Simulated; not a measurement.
A set of 12 reactions (ligand exchange), with CCSD(T)/CBS values in kJ/mol:

| reaction | ΔE |
| --- | --- |
| `C[O][InH2]` + `[AsH3]` → `[AsH2][InH2]` + CH₃OH | -36.9 |
| `O[Si]1(F)CS1` + H–F → `F[Si]1(F)CS1` + H₂O | -29.2 |
| `[CH3][AlH][SiH2]S` + CH₃OH → `C[O][AlH][SiH2]S` + CH₄ | -148.1 |
| `[CH3][GeH]([F])[SiH3]` + `[OH][In]([OH])[SH]` → `[OH][In]([SH])[O][SiH3]` + `[CH3][GeH2][F]` | -93.6 |
| `C[Si](C)(C)O` + HCl → `C[Si](C)(O)Cl` + CH₄ | -122.9 |
| `FB[O][InH2]` + `OC(F)(F)F` → `FBOC(F)(F)F` + `[OH][InH2]` | 46.1 |
| `F[SiH2]O[SiH2][SiH3]` + HCl → `F[SiH2]O[SiH2]Cl` + SiH₄ | -115.8 |
| `[OH][GeH2][GeH3]` + H₂S → `[OH][GeH2][SH]` + GeH₄ | -30.3 |
| `C[NH][Al]([F])[F]` + HI → `[F][Al]([F])[I]` + CH₃NH₂ | -54.4 |
| `B[SiH2][SiH3]` + `CCN[SiH2]Cl` → `BN(CC)[SiH2]Cl` + `[SiH3][SiH3]` | -152.7 |
| `O[Si@@H](F)N[Si@@H](O)F` + CH₃SH → `CS[SiH](O)F` + `N[SiH](O)F` | 19.2 |
| `O[SiH2]S[SiH3]` + `BO` → `BO[SiH2]S[SiH3]` + H₂O | 5.0 |

Isolated molecules relaxed with PBE0-D4/def2-TZVP; ΔE leaves out vibrations. CBS: MP2 limit from def2 TZ/QZ plus the TZ coupled-cluster correction, frozen cores. This one scheme is used for every species. DFT in def2-TZVPP. B3LYP here is the variant with VWN-RPA as its local correlation; programs differ in this. Elements past krypton have def2 core potentials. For As, Ge, I, In outer-core shells are correlated without core-valence functions, which leaves a few kJ/mol of doubt a bond. Scalar relativity is left out up to krypton. Each species was taken in one conformer, which may not be the lowest.

Task: Give the mean, mean absolute and largest difference (level minus CCSD(T)/CBS, kJ/mol) for: r2SCAN-D4, PBE0-D4, B3LYP-D4, ωB97M-V, B2PLYP, PBE, PBE0, B3LYP, HF/def2-TZVPP, SCS-MP2/def2-TZVPP, CCSD/def2-TZVPP, HF/def2-QZVPP, SCS-MP2/def2-QZVPP, CCSD/CBS(def2). (Best estimate.)

Result: The calculation gave: 
```tsv
level	mean	mean absolute	largest
r2SCAN-D4	0.8	3.6	7.9
PBE0-D4	2.3	5.7	16.9
B3LYP-D4	0.6	3.0	8.4
ωB97M-V	-0.2	2.3	5.4
B2PLYP	-0.5	3.2	7.7
PBE	5.0	8.0	28.0
PBE0	2.6	6.4	17.4
B3LYP	1.1	3.9	10.5
HF/def2-TZVPP	-5.7	8.9	-24.2
SCS-MP2/def2-TZVPP	-1.9	4.5	-10.1
CCSD/def2-TZVPP	1.2	2.2	7.5
HF/def2-QZVPP	-6.1	9.1	-27.0
SCS-MP2/def2-QZVPP	-2.9	4.0	-10.8
CCSD/CBS(def2)	-0.3	1.2	-2.7
```

The largest T1 diagnostic in the set is 0.017, for `[OH][InH2]` (customary mark 0.02).

CCSD(T)/CBS is a level of theory with its own doubt, and the functionals carry their triple-zeta basis error, so these figures describe this set and don't rank the functionals.

Wall-clock times of runs on species here (2 to 15 atoms): PBE0-D4/def2-TZVPP single point (44 runs), 0.15 to 9 s each on 2 to 4 threads, plus one NVIDIA H100 GPU for 2 of the runs; B97M-V/def2-TZVPP single point (37 runs), 0.45 to 19 s each on 2 to 4 threads; PBE0-D4/def2-TZVP relaxation (44 runs), 0.6 s to 2.6 min each on 2 to 4 threads, plus one NVIDIA H100 GPU for 3 of the runs; PBE0-D4/def2-TZVP vibrational analysis (37 runs), 0.8 s to 3.9 min each on 2 to 4 threads, plus one NVIDIA H100 GPU for one of the runs. They ran on various AMD EPYC, Arm Neoverse and Intel Xeon processors (where recorded). Some hosts and some GPUs were shared with other jobs. The program was a development build.
